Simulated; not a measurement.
Values are calculated unless marked as measured or tabulated.
All-electron atom: Pd+ in [Kr] 4d9.

Code: a radial shooting solver on a logarithmic mesh with Libxc functionals. Model: scalar-relativistic Kohn-Sham, SCAN, spin-polarised, spherical densities, finite nucleus; open shells are filled with parallel spins first (spin-orbit coupling, left out, can overturn this in heavy ions); meta-GGA in the generalised Kohn-Sham scheme; Fermi nuclear charge, rms radius 4.5318 fm.

Energy parts (hartree):
total: -5046.53110
kinetic: 5234.57137
electron-nucleus: -12176.07258
Hartree: 2039.45276
exchange-correlation: -144.48265

Orbitals (lengths in bohr, moments of r in powers of bohr; r(max) is where P^2 peaks):
| orbital | occ. | eigenvalue (hartree) | <r> | r(max) | <1/r> | <r^4> |
|---|---|---|---|---|---|---|
| 1s up | 1 | -890.2624 | 0.03186 | 0.02066 | 48.23 | 4.892e-06 |
| 1s down | 1 | -890.2623 | 0.03186 | 0.02066 | 48.23 | 4.892e-06 |
| 2s up | 1 | -130.8822 | 0.1382 | 0.1167 | 10.96 | 0.0008745 |
| 2s down | 1 | -130.8754 | 0.1382 | 0.1167 | 10.96 | 0.0008744 |
| 2p up | 3 | -117.2577 | 0.1206 | 0.09344 | 10.58 | 0.0006284 |
| 2p down | 3 | -117.2522 | 0.1206 | 0.09344 | 10.58 | 0.0006283 |
| 3s up | 1 | -24.16052 | 0.3783 | 0.3412 | 3.839 | 0.04119 |
| 3s down | 1 | -24.15788 | 0.3783 | 0.3412 | 3.839 | 0.04118 |
| 3p up | 3 | -19.64032 | 0.3781 | 0.3347 | 3.651 | 0.04451 |
| 3p down | 3 | -19.63668 | 0.3781 | 0.3348 | 3.651 | 0.04448 |
| 3d up | 5 | -12.49654 | 0.3576 | 0.2829 | 3.418 | 0.04397 |
| 3d down | 5 | -12.48989 | 0.3576 | 0.2830 | 3.418 | 0.04392 |
| 4s up | 1 | -3.66576 | 0.9491 | 0.8545 | 1.444 | 1.569 |
| 4s down | 1 | -3.63252 | 0.9482 | 0.8536 | 1.446 | 1.565 |
| 4p up | 3 | -2.37455 | 1.042 | 0.9122 | 1.296 | 2.461 |
| 4p down | 3 | -2.33980 | 1.042 | 0.9111 | 1.297 | 2.463 |
| 4d up | 5 | -0.55583 | 1.446 | 1.085 | 0.9357 | 13.48 |
| 4d down | 4 | -0.52387 | 1.461 | 1.085 | 0.9297 | 14.43 |

The highest occupied level is 4d down at -14.255 eV. Spin moment in Bohr magnetons: 1. The electron density at the nucleus is 1.359e+05 e/bohr^3 (large components only).

Empty levels of this run are not shown, since the potential may be unsettled where no density lies.

Time and hardware: the calculation behind this needed 0.27 s on one thread of Arm Neoverse N1. The host was shared with other jobs.
